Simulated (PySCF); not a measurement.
Delta-SCF ions had no search for a lower state. Excitations are Tamm–Dancoff values on a coarser integration grid. The basis has no diffuse functions, so Rydberg states are missing or too high.

**H₉NSi₃, SMILES `[SiH2](N[SiH3])[SiH3]` (Si–N–Si–Si torsion 16°) (charge 0, multiplicity 1)**

Computed with TPSSh-D3(BJ)/def2-TZVP // B3LYP-D3(BJ)/def2-TZVP (PySCF).

```yaml
HOMO: -6.85 eV
dipole_moment: 1.06 D
HOMO–LUMO gap: 6.11 eV
LUMO: -0.73 eV
S1 excitation (TDA): 5.60 eV
S1 oscillator strength: 0.003
T1 excitation (TDA): 5.31 eV
S1–T1 gap (TDA): 0.30 eV
vertical ionisation energy (Delta-SCF): 9.24 eV
total_energy: -928.8111 Ha
cost: about 9 core-minutes (a rough figure)
```

```xyz
13

Si    -1.7230    -1.0497    -0.1152
N     -1.2548     0.5868     0.1849
Si     0.3030     1.3446     0.0690
Si     2.0329    -0.2388     0.0108
H     -0.5252    -1.8991     0.0659
H     -2.2461    -1.2750    -1.4869
H     -2.7826    -1.4520     0.8402
H     -2.0215     1.2257     0.3561
H      0.4186     2.2005    -1.1439
H      0.5021     2.2482     1.2324
H      3.3150     0.5092    -0.0323
H      1.9526    -1.0969    -1.1958
H      2.0290    -1.1035     1.2148
```
